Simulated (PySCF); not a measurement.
Someone meant to run HF/def2-SV(P) (PySCF) on ClK, charge +1, doublet, at a GFN2-xTB geometry (such geometries of metal compounds can be far from the true shape) (a state made from the parent by changing its charge; the spin is typed, not shown lowest).

Input for PySCF:
```python
from pyscf import gto, scf

mol = gto.Mole()
mol.atom = '''
Kx    -0.00000000   -0.00000000   -1.52949124
Cl    0.00000000    0.00000000    1.70943139
'''
mol.basis = 'def2-sv(p)'
mol.charge = 1
mol.spin = 1
mol.verbose = 4
mol.build()

mf = scf.UHF(mol)
mf.kernel()
```

What the program printed (banner, timings and long lists left out):

```
Traceback (most recent call last):
  File "input.py", line 12, in <module>
  File "site-packages/pyscf/gto/mole.py", line 2558, in build
  File "site-packages/pyscf/gto/mole.py", line 394, in format_atom
  File "site-packages/pyscf/gto/mole.py", line 394, in <listcomp>
  File "site-packages/pyscf/gto/mole.py", line 373, in str2atm
  File "site-packages/pyscf/data/elements.py", line 1218, in _atom_symbol
RuntimeError: Unsupported atom symbol KX
```

Question: Why isn't this the intended calculation, and what should change?

Answer: The element symbol of atom 1 was typed as Kx. The program stops before any SCF cycle: `RuntimeError: Unsupported atom symbol KX`. Mend: type K.
```diff
 mol.atom = '''
-Kx    -0.00000000   -0.00000000   -1.52949124
+    K    -0.00000000   -0.00000000   -1.52949124
```
The mended run converges to -1058.25861 Eh.
